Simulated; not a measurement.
A set of 12 reactions (ligand exchange), with CCSD(T)/CBS values in kJ/mol:

```csv
reaction,ΔE
`[SiH3]C[AsH][SiH3]` + `[OH][Cd][O][SiH3]` → `[SiH3][O][Cd][O][SiH3]` + `[SiH3]C[AsH2]`,-77.2
`O[SiH2]C[Si](O)(F)F` + H₂S → `O[SiH2]S` + `C[Si](O)(F)F`,-51.9
`BB(C)O` + `C=C(O)[SiH3]` → `BOC(=C)[SiH3]` + `CBO`,-174.9
`O[SiH2]C[Si](O)(F)F` + `N[SiH2][SiH3]` → `O[SiH2]N[SiH2][SiH3]` + `C[Si](O)(F)F`,-63.7
`COC[SiH2]F` + `N=C=O` → `O=C=N[SiH2]F` + `COC`,-122.4
`O[CH]([SiH3])[SnH3]` + `CB(C)N` → `CB(C)N[SiH3]` + `O[CH2][SnH3]`,-44.4
`[SiH3]C#C[SiH2]Cl` + `N[Si](F)(F)Cl` → `F[Si](F)(Cl)N[SiH2]Cl` + `C#C[SiH3]`,-30.0
`O=CB[SiH2]F` + `O[SiH](F)F` → `F[SiH2]O[SiH](F)F` + `BC=O`,-141.2
`C[CH](C)[GaH2]` + `CNC` → `C[N](C)[GaH2]` + `CCC`,-87.2
`O=CB[SiH2]F` + `N[SiH](F)F` → `F[SiH2]N[SiH](F)F` + `BC=O`,-90.4
`[AlH2][SiH3]` + `N[SiH2]S` → `[SiH3]N[SiH2]S` + `[AlH3]`,-52.2
`B[CH2][SnH3]` + `CCO` → `CC[O][SnH3]` + `BC`,-1.2
```

Isolated molecules relaxed with PBE0-D4/def2-TZVP; ΔE leaves out vibrations. CCSD(T)/CBS is the MP2 limit (def2-TZVPP, def2-QZVPP) plus CCSD(T) − MP2 in def2-TZVPP, frozen cores. This one scheme is used for every species. Functionals use def2-TZVPP. B3LYP here is the variant with VWN-RPA as its local correlation; programs differ in this. Elements past krypton have def2 core potentials. For As, Cd, Ga, Sn outer-core shells are correlated without core-valence functions, which leaves a few kJ/mol of doubt a bond. Scalar relativity is left out up to krypton. Each species was taken in one conformer, which may not be the lowest. Close contacts that the SMILES don't draw, and that count in the energies: B···O 1.95 Å in `O=CB[SiH2]F`.

Task: Give the mean, mean absolute and largest difference (level minus CCSD(T)/CBS, kJ/mol) for: B3LYP-D4, ωB97X-V, B2PLYP, r2SCAN, PBE0, B3LYP, HF/def2-TZVPP, MP2/def2-TZVPP, SCS-MP2/def2-TZVPP, HF/def2-QZVPP, MP2/def2-QZVPP, SCS-MP2/def2-QZVPP, HF/CBS(def2), CCSD/CBS(def2). (Estimate.)

Result: the program gave:
| level | mean | mean absolute | largest |
| --- | --- | --- | --- |
| B3LYP-D4 | -0.6 | 1.4 | -7.1 |
| ωB97X-V | 0.6 | 2.9 | -7.9 |
| B2PLYP | -2.8 | 3.5 | -6.6 |
| r2SCAN | 2.9 | 4.8 | 9.7 |
| PBE0 | 7.6 | 8.7 | 18.5 |
| B3LYP | -0.5 | 4.4 | -8.3 |
| HF/def2-TZVPP | -15.0 | 15.3 | -34.7 |
| MP2/def2-TZVPP | -3.3 | 4.4 | -10.2 |
| SCS-MP2/def2-TZVPP | -5.7 | 6.0 | -11.9 |
| HF/def2-QZVPP | -16.1 | 16.3 | -38.1 |
| MP2/def2-QZVPP | -3.3 | 4.0 | -10.7 |
| SCS-MP2/def2-QZVPP | -5.7 | 6.0 | -11.5 |
| HF/CBS(def2) | -16.2 | 16.4 | -38.5 |
| CCSD/CBS(def2) | -1.8 | 2.3 | -5.7 |

The largest T1 diagnostic in the set is 0.021, for `BC=O` (customary mark 0.02).

CCSD(T)/CBS is a level of theory with its own doubt, and the functionals carry their triple-zeta basis error, so these figures describe this set and don't rank the functionals.

Wall-clock times of runs on species here (3 to 15 atoms): PBE0-D4/def2-TZVPP single point (44 runs), 0.25 to 8.5 s each on 2 to 4 threads, plus one NVIDIA H100 GPU for 4 of the runs; wB97X-V/def2-TZVPP single point (44 runs), 0.45 to 51 s each on 2 to 4 threads, plus one NVIDIA H100 GPU for 4 of the runs; PBE0-D4/def2-TZVP relaxation (44 runs), 0.6 s to 1.8 min each on 2 to 4 threads, plus one NVIDIA H100 GPU for 4 of the runs; PBE0-D4/def2-TZVP vibrational analysis (35 runs), 2.9 s to 5.9 min each on 2 to 4 threads, plus one NVIDIA H100 GPU for 2 of the runs. They ran on various AMD EPYC, Arm Neoverse and Intel Xeon processors (where recorded). Some hosts and some GPUs were shared, so the times are rough. The program was a development build.
